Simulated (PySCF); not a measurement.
Functional benchmark on one molecule

Molecule: 3,5-dimethyl-1,2-azaphosphinine (as named in the source) (SMILES Cc1cnpc(C)c1).

Mapped SMILES: `[CH3:1][c:2]1[cH:3][n:4][p:5][c:6]([CH3:7])[cH:8]1`. Each H is labelled by its parent atom.

Geometry PBE0-D3(BJ)/def2-SVP throughout; GIAO in PySCF 2.14.0 with density-fitted response routines, gas phase, one conformer, non-relativistic; equivalent atoms averaged; basis pcSseg-1.

Reference values (measured; solution; Yu. Yu. Rusakov, I. L. Rusakova, Phys. Chem. Chem. Phys. 2023, supporting information (pecS-n basis sets for 31P)): δ(P5) = 263.3 ppm vs 85 % H3PO4. Computed shifts are taken against H3PO4, calculated as an isolated molecule at each level.

Task: How do the functionals HF, LDA, OPBE, BHandHLYP, CAM-B3LYP, LC-wPBE perform against the reference? Times are CPU seconds on 1 thread of an Arm Neoverse V1, shared host; the GGAs took longer than the global hybrids here, which isn't the general rule, and the cause wasn't traced.

Result: 
```
functional                    kind     P5  abs. error P  core-s
        HF            Hartree–Fock  306.5          43.2      16
       LDA                     LDA  282.2          18.9      35
      OPBE                     GGA  256.3           7.0      46
 BHandHLYP           global hybrid  296.4          33.1      30
 CAM-B3LYP  range-separated hybrid  299.3          36.0      47
   LC-wPBE  range-separated hybrid  311.9          48.6      53
```

For $^{31}$P the closest is OPBE (7.0 ppm) and the furthest LC-wPBE (48.6 ppm). One molecule is a small sample, and vibrational and solvent effects are absent from the calculation.
